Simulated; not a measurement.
Program: an electronic-structure code. Geometries: PBE0-D4/def2-TZVP. ΔE: electronic, gas phase. CBS: MP2 limit from def2 TZ/QZ plus the TZ coupled-cluster correction, frozen cores. DFT in def2-TZVPP. B3LYP here is the variant with VWN-RPA as its local correlation; programs differ in this.

Reaction (formal exchange of groups at the Si–Si bond): `[SiH3][SiH]1O[CH2][AlH]1` + `CBCl` → `CB([SiH3])Cl` + `[CH2]1O[SiH2][AlH]1`

`[SiH3][SiH]1O[CH2][AlH]1`:

```xyz
12

Si   -1.965    0.808   -1.048
Si   -0.042    0.827    0.293
O     0.015   -0.505    1.319
C     1.190   -1.323    1.117
Al    2.033   -0.249   -0.345
H    -1.921    1.983   -1.964
H    -2.004   -0.427   -1.880
H    -3.223    0.876   -0.254
H    -0.061    2.102    1.077
H     0.882   -2.344    0.864
H     1.748   -1.389    2.060
H     3.346   -0.358   -1.237
```

`CBCl`:

```xyz
7

C    -0.558   -0.379   -0.252
B     0.698    0.401    0.206
Cl    0.727    1.296    1.710
H    -1.397   -0.348    0.443
H    -0.289   -1.423   -0.448
H    -0.885    0.014   -1.223
H     1.704    0.439   -0.436
```

`CB([SiH3])Cl`:

```xyz
10

C    -1.326    0.398   -0.790
B    -0.463   -0.423    0.205
Si    1.503   -0.093    0.570
Cl   -1.201   -1.735    1.115
H    -0.801    0.544   -1.741
H    -1.441    1.409   -0.375
H    -2.320   -0.011   -0.978
H     1.749    0.039    2.032
H     2.010    1.132   -0.110
H     2.290   -1.258    0.073
```

`[CH2]1O[SiH2][AlH]1`:

```xyz
9

C     0.228    0.561    1.103
O     0.310    1.127   -0.226
Si   -0.073    0.035   -1.440
Al   -0.344   -1.283    0.577
H    -0.480    1.146    1.701
H     1.204    0.652    1.595
H     1.068   -0.137   -2.387
H    -1.215    0.531   -2.265
H    -0.698   -2.632    1.342
```

Question: Is it downhill or uphill in electronic energy at CCSD(T)/CBS, and by how much? (An estimate is asked.)

Answer: the program gave: Uphill: ΔE = +5.9 kcal/mol.

Question: What do these levels give: B3LYP-D4, ωB97M-V, PBE0, MP2/def2-TZVPP, SCS-MP2/def2-TZVPP, CCSD(T)/def2-TZVPP? (Best estimate.)

Answer: Computed: B3LYP-D4 6.3, ωB97M-V 5.7, PBE0 6.8, MP2/def2-TZVPP 6.0, SCS-MP2/def2-TZVPP 5.6, CCSD(T)/def2-TZVPP 5.9 kcal/mol.

Largest T1 diagnostic among the species: 0.014.

Wall times of runs on species here (7 to 12 atoms): PBE0-D4/def2-TZVPP single point (4 runs), 1.9 to 7.5 s each on 2 to 4 threads; B3LYP-D4/def2-TZVPP single point (4 runs), 2.4 to 11 s each on 2 to 4 threads; B97M-V/def2-TZVPP single point (3 runs), 4.8 to 15 s each on 2 threads; PBE0-D4/def2-TZVP relaxation (4 runs), 9 s to 4.2 min each on 2 to 4 threads; CCSD(T)/def2-TZVPP single point (4 runs), 13 s to 5.1 min each on 2 to 4 threads; PBE0-D4/def2-TZVP vibrational analysis (3 runs), 52 s to 7.9 min each on 2 threads. They ran on Arm Neoverse N1 or Arm Neoverse V1 (where recorded). Some hosts were shared, and the program was a development build.
